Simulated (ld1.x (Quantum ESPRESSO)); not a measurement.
**Am (Z = 95): excitation energies, all-electron against RRKJ**

* Element: Am
* Generator: ld1.x (Quantum ESPRESSO) 7.5
* Type: norm-conserving RRKJ (Kleinman–Bylander form)
* Functional: PBE
* Relativity: fully relativistic
* Frozen core: [Xe] 4f14 5d10
* Valence charge: 17
* Reference configuration: 5f6 6s2 6p6 6d1 7s2 7p0
* Partial waves: 6p (bound): rc 2.05 bohr; 6d (bound): rc 2.50 bohr; 5f (bound): rc 1.65 bohr; 6s (bound): rc 1.65 bohr
* Local potential: the s channel
* Core correction: a·sin(br)/r model core inside 1.70 bohr

Open shells are filled in proportion to 2j + 1 (rel_dist='average').

Occupied shells without a wave of their own: 7s. They enter only through the test configuration that unscreens the potential, and ld1.x also counts them in the model core charge.

Energies are relative to the spin-unpolarised reference configuration 5f6 6s2 6p6 6d1 7s2 7p0; without spin polarisation the order of configurations can differ from experiment. The frozen-core shift is the all-electron ΔE with the core orbitals held at their reference shape minus the fully relaxed ΔE.

ld1.x takes every shell without a wave as core, so the model core holds the 7s electrons as well and exchange and correlation see them twice. This cancels in the reference configuration, but the file is broken for other ones, and its errors say nothing about a proper core correction.

```csv
valence configuration,charge,ΔE all-electron (eV),error AE − PS (meV),frozen-core shift (meV)
5f7 6s2 6p6 6d0 7s2 7p0,0,-2.440,-23,+28
5f7 6s2 6p6 6d0 7s1 7p0,+1,3.973,-333,+32
5f7 6s2 6p6 6d0 7s0 7p0,+2,15.860,-970,+36
5f7 6s2 6p6 6d1 7s1 7p0,0,0.262,-121,+23
5f7 6s2 6p6 6d1 7s0 7p0,+1,6.338,-498,+25
5f7 6s2 6p6 6d0 7s0 7p1,+1,7.884,-503,+34
5f6 6s2 6p6 6d0 7s2 7p0,+1,5.288,-62,+0.4
```

Levels in the configuration 5f7 6s2 6p6 6d1 7s1 7p0:

```tsv
level	all-electron (eV)	pseudo (eV)
5f j=5/2	-2.705	-2.779
5f j=7/2	-1.557	-1.628
6s j=1/2	-50.130	-50.155
6p j=1/2	-30.546	-30.567
6p j=3/2	-19.999	-20.063
6d j=3/2	-1.281	-1.364
6d j=5/2	-0.910	-0.990
7s j=1/2	-3.776	-3.964
```

These tests converged, but a pseudo level misses the all-electron one widely, so the file describes the atom poorly there or has found another state: 5f7 6s2 6p6 6d1 7s0 7p0: empty 7p by 3.2 eV.

An occupied level of the Bessel-basis test differs from the generator's by 0.78 Ry, so cutoffs and ghosts were not judged.

Run time: the run behind this took 5.9 s of wall time on one thread (processor not recorded).
